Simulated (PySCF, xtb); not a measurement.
B(Cl)(Me)2(OH2) (C2H8BClO), SMILES CB(C)Cl.O (of its parts, which are bonded in the computed structure), neutral, multiplicity 1.

Geometry optimised at PBE0-D3(BJ)/def2-SVP. The structure was generated by enumeration; whether it is a known compound was not checked.

Method: C-PCM-M06-2X/def2-SVP (PySCF).

The values are the electrostatic part of the solvation free energy, E(continuum) − E(gas) at the gas-phase geometry, in a cavity of scaled van der Waals radii (PySCF's table); cavitation and dispersion terms are not included. In vacuum the orbital gap is 9.82 eV. The dipole moment in vacuum is 3.76 D.

Computed values in water (ε = 78.36), ethylethanoate (ε = 5.99), methanol (ε = 32.61):
| solvent | ε | ΔG(elec) (kcal/mol) | dipole (D) | gap (eV) |
|---|---|---|---|---|
| water | 78.36 | -11.0 | 4.72 | 11.04 |
| ethylethanoate | 5.99 | -9.0 | 4.54 | 10.84 |
| methanol | 32.61 | -10.7 | 4.69 | 11.02 |

For comparison, GFN2-xTB/ALPB(water) (xtb, at the GFN2-xTB geometry, all terms of that model) gives -14.0 kcal/mol.
